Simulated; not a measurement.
Coupled-cluster diagnostics for InH2(NCO) (CH₂InNO).

Geometry of the singlet (PBE0-D4/def2-SVP):

```xyz
6

In    0.932   -0.342    0.991
H     0.333   -1.551    2.041
H     2.384    0.553    0.864
N    -0.412    0.152   -0.472
C    -1.223    0.449   -1.304
O    -2.015    0.739   -2.121
```

In the def2 sets In takes a core potential; there is no spin–orbit coupling. Correlated methods freeze 7 core orbitals; core or outer-core shells of In are correlated, in sets that lack core-valence functions.

(1) Estimate the CCSD(T) correlation energy, the shares of MP2 and (T), T1 and the reference's ⟨S²⟩ for: charge 0, singlet, own geometry in def2-TZVPP; charge 1, doublet, vertical in def2-TZVPP; and the rough time on 4 threads of Arm Neoverse V1 on a shared host.

Answers

(1) 
| state | basis | correlation (eV) | MP2 share (%) | (T) share (%) | T1 | ⟨S²⟩ (pure) | wall time | remarks |
| --- | --- | --- | --- | --- | --- | --- | --- | --- |
| charge 0, singlet, own geometry | def2-TZVPP | -24.188 | 96.0 | 4.1 | 0.017 | 0.00 (0.00) | 35 s | – |
| charge 1, doublet, vertical | def2-TZVPP | -23.005 | 92.6 | 4.0 | 0.032 | 0.91 (0.75) | 6.9 min | spin-contaminated |
Customary marks for T1 are 0.02 (closed shells), 0.045 (open shells) and about 0.05 (3d metals). T1 exceeds 0.02 in 1 of 2 rows and 0.045 in 0; the higher it lies, the less the single-reference result can be trusted.
